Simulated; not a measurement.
Gas-phase reaction R1 → P1 + P2, each structure at its B3LYP-D3(BJ)/def2-TZVP stationary point, reached from a drawn start (curvature not checked).
R1, Cl3Cr (SMILES [Cl][Cr]([Cl])[Cl]) (charge 0, multiplicity 4):
```xyz
4

Cr    -0.001     0.000    -0.144
Cl     2.127    -0.010     0.039
Cl    -1.055     1.847     0.046
Cl    -1.071    -1.837     0.059
```
P1, Cl2Cr (SMILES [Cl][Cr][Cl]) (charge 0, multiplicity 5):
```xyz
3

Cr     0.002     0.018    -0.461
Cl     2.069    -0.013     0.238
Cl    -2.070    -0.006     0.223
```
P2: Cl atom, charge 0, multiplicity 2.

P less R. No zero-point or thermal terms; open shells are unrestricted; no spin–orbit coupling. The spin states of the d-block species are the ones drawn and need not be the lowest.

Frozen-core correlation throughout.

The values were computed with Gaussian orbitals. No computed number here is a measurement.

| level | reaction energy (kcal/mol) |
|---|---|
| HF/def2-TZVPP | 9.98 |
| HF/def2-QZVPP | 11.06 |
| PBE/def2-TZVPP | 82.24 |
| B97M-V/def2-TZVPP | 73.20 |
| BHLYP/def2-TZVPP | 49.62 |
| wB97X-V/def2-TZVPP | 65.88 |
| MP2/def2-SVP | 44.90 |
| SCS-MP2/def2-TZVPP | [?] |
| SCS-MP2/def2-QZVPP | [?] |

### Question
Fill in the missing entries.

### Answer

- SCS-MP2/def2-TZVPP, reaction energy (kcal/mol): 56.98
- SCS-MP2/def2-QZVPP, reaction energy (kcal/mol): 60.23
